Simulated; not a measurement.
Reaction (ligand exchange at the Si–C bond): `OCC[SiH2]O` + `CN[SiH3]` → `CN([SiH3])[SiH2]O` + `CCO`

Computed with an electronic-structure code on PBE0-D4/def2-TZVP structures; ΔE is electronic, products minus reactants. CBS: MP2 limit from def2 TZ/QZ plus the TZ coupled-cluster correction, frozen cores. DFT in def2-TZVPP. B3LYP here is the variant with VWN-RPA as its local correlation; programs differ in this. Each species was taken in one conformer, which may not be the lowest.

`OCC[SiH2]O`:

Cartesian coordinates in Å:
```
O 0.839 -0.093 -1.463
C 1.310 -0.155 -0.119
C 0.165 -0.607 0.763
Si -1.373 0.454 0.555
O -1.989 0.303 -0.963
H 1.548 0.223 -2.028
H 2.157 -0.850 -0.053
H 1.661 0.835 0.203
H 0.482 -0.571 1.811
H -0.088 -1.650 0.542
H -0.993 1.866 0.861
H -2.434 0.033 1.505
H -1.284 0.213 -1.614
```

`CN[SiH3]`:

Cartesian coordinates in Å:
```
C -0.870 0.976 0.494
N -0.532 -0.372 0.092
Si 1.035 -0.825 -0.439
H -1.715 0.976 1.188
H -0.022 1.422 1.023
H -1.119 1.639 -0.345
H -1.315 -0.895 -0.266
H 2.020 -0.447 0.611
H 1.493 -0.178 -1.707
H 1.024 -2.296 -0.651
```

`CN([SiH3])[SiH2]O`:

```xyz
14

C    -0.879   -0.693   -1.098
N    -0.250    0.128   -0.065
Si    0.038    1.782   -0.482
Si    0.329   -0.619    1.370
O     1.843   -1.265    1.288
H    -1.233   -1.637   -0.675
H    -0.193   -0.927   -1.920
H    -1.750   -0.185   -1.526
H    -1.248    2.443   -0.839
H     0.662    2.458    0.682
H     0.934    1.901   -1.667
H     0.428    0.411    2.424
H    -0.639   -1.706    1.687
H     1.958   -2.092    0.820
```

`CCO`:

Z-matrix (Å, degrees):
```
C
C 1 1.513
H 1 1.092 2 110.6
H 1 1.093 2 110.8 3 120.4
H 1 1.095 2 111.1 3 -120.1
O 2 1.413 1 112.9 3 56.8
H 2 1.099 1 110.2 3 -178.8
H 2 1.093 1 110.3 3 -60.9
H 6 0.961 2 108.2 1 58.8
```

(1) Is it downhill or uphill in electronic energy at CCSD(T)/CBS, and by how much? (Estimate.)

(2) What do these levels give: PBE-D4, B3LYP-D4, ωB97M-V, PBE, r2SCAN, HF/def2-TZVPP, SCS-MP2/def2-TZVPP, HF/def2-QZVPP, MP2/def2-QZVPP, SCS-MP2/def2-QZVPP, HF/CBS(def2), MP2/CBS(def2)? (An estimate is asked.)

Largest T1 diagnostic among the species: 0.011.

Answers

(1) Computed: Downhill: ΔE = -16.2 kcal/mol.

(2) The program gave: PBE-D4 -14.6, B3LYP-D4 -16.0, ωB97M-V -15.4, PBE -14.2, r2SCAN -15.3, HF/def2-TZVPP -16.7, SCS-MP2/def2-TZVPP -16.8, HF/def2-QZVPP -17.0, MP2/def2-QZVPP -16.8, SCS-MP2/def2-QZVPP -16.8, HF/CBS(def2) -17.0, MP2/CBS(def2) -16.7 kcal/mol.

Wall-clock times of runs on species here (9 to 14 atoms): PBE-D4/def2-TZVPP single point (4 runs), 2.1 to 7 s each on 2 to 4 threads, plus one NVIDIA H100 GPU for one of the runs; B97M-V/def2-TZVPP single point (2 runs), 5.5 to 11 s each on 2 threads; MP2/def2-QZVPP single point (4 runs), 13 to 35 s each on 2 to 4 threads, plus one NVIDIA H100 GPU for one of the runs; PBE0-D4/def2-TZVP vibrational analysis (2 runs), 63 s to 2.8 min each on 2 threads. They ran on AMD EPYC 7R13 or Arm Neoverse V2 (where recorded). Some hosts and some GPUs were shared, so the times are rough. The program was a development build.
